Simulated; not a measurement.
`CO[SiH](S)Cl` + `BO` → `BO[SiH](S)Cl` + CH₃OH  (ligand exchange at the Si–O bond)

Gas-phase electronic energies from the program, PBE0-D4/def2-TZVP geometries. CBS: MP2 limit from def2 TZ/QZ plus the TZ coupled-cluster correction, frozen cores. This one scheme is used for every species. DFT in def2-TZVPP. B3LYP here is the variant with VWN-RPA as its local correlation; programs differ in this. Each species was taken in one conformer, which may not be the lowest.

| level | ΔE (kcal/mol) |
| --- | --- |
| PBE0-D4 | 3.2 |
| ωB97X-V | 3.3 |
| B2PLYP | 3.1 |
| B3LYP | 2.9 |
| MP2/def2-TZVPP | 3.4 |
| SCS-MP2/def2-TZVPP | 3.0 |
| CCSD(T)/def2-TZVPP | 3.2 |
| MP2/CBS(def2) | 3.1 |

Problem. What does CCSD(T)/CBS give? (Best estimate.)

Solution. The program gave: +2.9 kcal/mol. The listed levels differ from it by 0.3, 0.4, 0.2, 0.0, 0.5, 0.1, 0.3, 0.2 kcal/mol.

Largest T1 diagnostic among the species: 0.014.

In def2-TZVPP, CCSD(T) changes the Hartree–Fock value by +1.9 kcal/mol (the triples alone add +0.4 kcal/mol) and MP2 changes it by +2.2 kcal/mol.

CCSD(T)/CBS has its own doubt, a few kJ/mol and more with outer-core shells, so smaller differences from it don't rank the levels.

Wall times of runs on species here (5 to 10 atoms): PBE0-D4/def2-TZVPP single point (4 runs), 0.65 to 6.5 s each on 2 to 4 threads; PBE0-D4/def2-TZVP vibrational analysis (3 runs), 13 s to 2.1 min each on 2 threads, plus one NVIDIA H100 GPU for one of the runs. They ran on AMD EPYC 7R13 or AMD EPYC 9R45 (where recorded). Some hosts and some GPUs were shared, and the program was a development build.
